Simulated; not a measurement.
The gradient vanishes at this geometry of TeO(OH)2.

```xyz
6

Te     0.2818     0.8577     0.1039
O     -0.3351    -0.3912     1.4474
H     -1.3054    -0.4134     1.4839
O     -0.5788    -0.0241    -1.3826
H     -0.0279    -0.7878    -1.6333
O      1.9653     0.3141    -0.0194
```
Charge 0, spin multiplicity 1.

Problem. A frequency calculation with frozen-core MP2/def2-TZVP with def2 ECPs, restricted follows. What does it show?

Solution. Minimum. Modes (cm⁻¹): 141, 210, 260, 275, 362, 624, 640, 899, 924, 952, 3719, 3760. Another start of this set ends 2.80 kcal/mol lower at this level (pyramidal, angles summing to 300°; that end against this one: another conformation, H–O–Te–O torsions 13/90° against 21/60/79/165°; Cs).
